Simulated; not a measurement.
**Nudged elastic band run: ClF4GeH**

Input file:

```yaml
crystal:
  periodic: [false, false, false]
  atoms:
    - { symbol: Ge, position_ang: [0.226921, -5.2e-05, -0.111368] }
    - { symbol: F, position_ang: [0.219108, 0.000833, 1.596289] }
    - { symbol: F, position_ang: [1.856525, 0.000145, -0.596176] }
    - { symbol: F, position_ang: [-0.50305, 1.405594, -0.71807] }
    - { symbol: F, position_ang: [-0.502318, -1.406614, -0.716836] }
    - { symbol: Cl, position_ang: [-2.866967, 0.004249, 1.319042] }
    - { symbol: H, position_ang: [-2.019618, -0.004154, 2.28852] }
basis:
  gaussian: { orbitals: def2-SVP }
hamiltonian:
  xc: pbe0
neb:
  order_check: false
  images: 7
  f_tol: 0.05
  max_iterations: 45
  final_atoms:
    - { symbol: Ge, position_ang: [-0.42677095, -0.24669193, -0.28268049] }
    - { symbol: F, position_ang: [-0.21093468, 0.93248865, 2.07161149] }
    - { symbol: F, position_ang: [1.06241588, -0.76361078, 0.3605619] }
    - { symbol: F, position_ang: [-0.46441092, 1.4259892, -0.59709132] }
    - { symbol: F, position_ang: [-0.50971029, -0.97794672, -1.82619214] }
    - { symbol: Cl, position_ang: [-2.1082798, -0.95216636, 0.80001397] }
    - { symbol: H, position_ang: [-0.93170826, 0.58193894, 2.5351776] }
  initial_path:
    images:
      - { positions_ang: [[0.226921, -5.2e-05, -0.111368], [0.219108, 0.000833, 1.596289], [1.856525, 0.000145, -0.596176], [-0.50305, 1.405594, -0.71807], [-0.502318, -1.406614, -0.716836], [-2.866967, 0.004249, 1.319042], [-2.019618, -0.004154, 2.28852]] }
      - { positions_ang: [[0.17276033, -5.499e-05, -0.08043948], [0.15480454, 0.00053376, 1.70765909], [1.79423408, 1.399e-05, -0.57441608], [-0.56906863, 1.39697483, -0.67993864], [-0.56868926, -1.39763114, -0.6791185], [-2.75007055, 0.0032915, 1.1767121], [-1.82336951, -0.00312695, 2.19094253]] }
      - { positions_ang: [[0.11859967, -5.798e-05, -0.04951097], [0.09050107, 0.00023453, 1.81902917], [1.73194315, -0.00011701, -0.55265617], [-0.63508727, 1.38835565, -0.64180728], [-0.63506051, -1.38864829, -0.64140101], [-2.63317409, 0.00233399, 1.0343822], [-1.62712103, -0.00209989, 2.09336505]] }
      - { positions_ang: [[0.064439, -6.097e-05, -0.01858245], [0.02619761, -6.471e-05, 1.93039926], [1.66965223, -0.00024802, -0.53089625], [-0.7011059, 1.37973648, -0.60367592], [-0.70143177, -1.37966543, -0.60368351], [-2.51627764, 0.00137649, 0.8920523], [-1.43087254, -0.00107284, 1.99578758]] }
      - { positions_ang: [[0.01027834, -6.396e-05, 0.01234606], [-0.03810586, -0.00036395, 2.04176935], [1.60736131, -0.00037902, -0.50913634], [-0.76712453, 1.3711173, -0.56554456], [-0.76780302, -1.37068258, -0.56596602], [-2.39938119, 0.00041899, 0.7497224], [-1.23462406, -4.579e-05, 1.8982101]] }
      - { positions_ang: [[-0.09898398, -0.06172095, -0.06141058], [-0.08131306, 0.2328492, 2.04922988], [1.47112495, -0.19118696, -0.29171178], [-0.69144613, 1.38483528, -0.57343125], [-0.70327984, -1.27249862, -0.88102255], [-2.32660584, -0.23772735, 0.76229529], [-1.15889511, 0.1454504, 2.05745198]] }
      - { positions_ang: [[-0.2082463, -0.12337794, -0.13516721], [-0.12452027, 0.46606235, 2.05669042], [1.3348886, -0.3819949, -0.07428722], [-0.61576772, 1.39855325, -0.58131794], [-0.63875665, -1.17431465, -1.19607908], [-2.25383049, -0.47587369, 0.77486818], [-1.08316616, 0.29094658, 2.21669385]] }
      - { positions_ang: [[-0.31750863, -0.18503494, -0.20892385], [-0.16772747, 0.6992755, 2.06415095], [1.19865224, -0.57280284, 0.14313734], [-0.54008932, 1.41227123, -0.58920463], [-0.57423347, -1.07613069, -1.51113561], [-2.18105515, -0.71402003, 0.78744107], [-1.00743721, 0.43644276, 2.37593572]] }
      - { positions_ang: [[-0.42677095, -0.24669193, -0.28268049], [-0.21093468, 0.93248865, 2.07161149], [1.06241588, -0.76361078, 0.3605619], [-0.46441092, 1.4259892, -0.59709132], [-0.50971029, -0.97794672, -1.82619214], [-2.1082798, -0.95216636, 0.80001397], [-0.93170826, 0.58193894, 2.5351776]] }
```

Launched with:

```bash
$ dft run input.yaml --threads 2 --pin off --max-ram 3072MiB --backend cpu --events-out ev --progress --plain --runs-dir out
```

Output, in part (warnings, iteration lines, the closing report on the highest movable image, with atoms numbered from 0):

```
NEB end point (image 0): max|allowed force component| = 2.831e-2 eV/Å (the criterion of neb.relax_end_points is 1.000e-2)
NEB end point (image 8): max|allowed force component| = 8.234e-3 eV/Å (the criterion of neb.relax_end_points is 1.000e-2)
NEB iter   1: max|band force component| = 7.126e0 eV/Å  barrier→ = 2.2538 eV  barrier← = 2.3976 eV  Δτ_max = 0.2000 Å  (237 SCF iters)
NEB iter   2: max|band force component| = 2.840e0 eV/Å  barrier→ = 1.1167 eV  barrier← = 1.2605 eV  Δτ_max = 0.2000 Å  (224 SCF iters)
NEB iter   3: max|band force component| = 1.227e0 eV/Å  barrier→ = 0.8060 eV  barrier← = 0.9498 eV  Δτ_max = 0.1938 Å  (218 SCF iters)
NEB iter   4: max|band force component| = 9.986e-1 eV/Å  barrier→ = 0.8731 eV  barrier← = 1.0169 eV  Δτ_max = 0.1074 Å  (205 SCF iters)
NEB iter   5: max|band force component| = 6.544e-1 eV/Å  barrier→ = 0.7585 eV  barrier← = 0.9023 eV  Δτ_max = 0.0998 Å  (205 SCF iters)
NEB iter   6: max|band force component| = 5.877e-1 eV/Å  barrier→ = 0.6902 eV  barrier← = 0.8340 eV  CI = image 4  Δτ_max = 0.2000 Å  (207 SCF iters)
NEB iter   7: max|band force component| = 4.830e-1 eV/Å  barrier→ = 0.7688 eV  barrier← = 0.9126 eV  CI = image 4  Δτ_max = 0.0309 Å  (207 SCF iters)
NEB iter   8: max|band force component| = 3.019e-1 eV/Å  barrier→ = 0.7657 eV  barrier← = 0.9095 eV  CI = image 4  Δτ_max = 0.0759 Å  (210 SCF iters)
NEB iter   9: max|band force component| = 1.229e-1 eV/Å  barrier→ = 0.7652 eV  barrier← = 0.9090 eV  CI = image 4  Δτ_max = 0.0255 Å  (191 SCF iters)
NEB iter  10: max|band force component| = 3.847e-2 eV/Å  barrier→ = 0.7649 eV  barrier← = 0.9087 eV  CI = image 4  Δτ_max = 0.0108 Å  (205 SCF iters)
NEB iter  11: max|band force component| = 3.847e-2 eV/Å  barrier→ = 0.7645 eV  barrier← = 0.9083 eV  CI = image 4  Δτ_max = 0.0000 Å  (224 SCF iters)
Total energy: -79886.53219006 eV, -2935.7759089483 hartree
Atom 0 at    -0.241391    -0.019079    -0.028639 Å, force    -0.005619     0.003141     0.002751 eV/Å
Atom 1 at    -0.007526     0.114542     1.860872 Å, force    -0.000692    -0.009649     0.001212 eV/Å
Atom 2 at     1.463290    -0.085020    -0.172694 Å, force     0.001945     0.007991    -0.000566 eV/Å
Atom 3 at    -0.604183     1.492232    -0.729468 Å, force     0.000469     0.000414    -0.005536 eV/Å
Atom 4 at    -0.641592    -1.441050    -0.887596 Å, force    -0.001105    -0.005155     0.004987 eV/Å
Atom 5 at    -2.399259    -0.113123     1.054722 Å, force     0.000178     0.006371    -0.005555 eV/Å
Atom 6 at    -1.158739     0.051498     1.964203 Å, force     0.004825    -0.003113     0.002707 eV/Å
Dipole moment:    -0.228908    -0.008639     0.395541 e Å
```

The run converged. The band force fell under the threshold earlier too, but the program's further tests of the path sent the band on. A vibrational analysis at the climbing image gives one clearly imaginary mode, 532i cm⁻¹: a first-order saddle point. The orbitals stay closed-shell, which can raise the energy where a bond breaks towards radicals; this wasn't checked here.

Final band (atoms are numbered from 1 in the order of the input):

```
image  path coordinate (Å)  energy (eV)  Ge1–F2 (Å)  Cl6–H7 (Å)  Ge1–Cl6 (Å)
    0                 0.00         0.00        1.71        1.29         3.41
    1                 0.36         0.03        1.71        1.29         3.18
    2                 0.73         0.17        1.73        1.30         2.90
    3                 1.09         0.47        1.78        1.35         2.62
    4                 1.46         0.76        1.91        1.55         2.42
    5                 2.04         0.44        2.20        1.96         2.22
    6                 2.61         0.17        2.45        2.18         2.16
    7                 3.19        -0.05        2.62        2.34         2.13
    8                 3.76        -0.14        2.64        2.60         2.12
```

Time of the run: 5.1 min on 2 threads of Intel(R) Xeon(R) Platinum 8175M CPU @ 2.50GHz (Skylake/Cascade Lake) (shared host), peak memory 0.31 GiB.
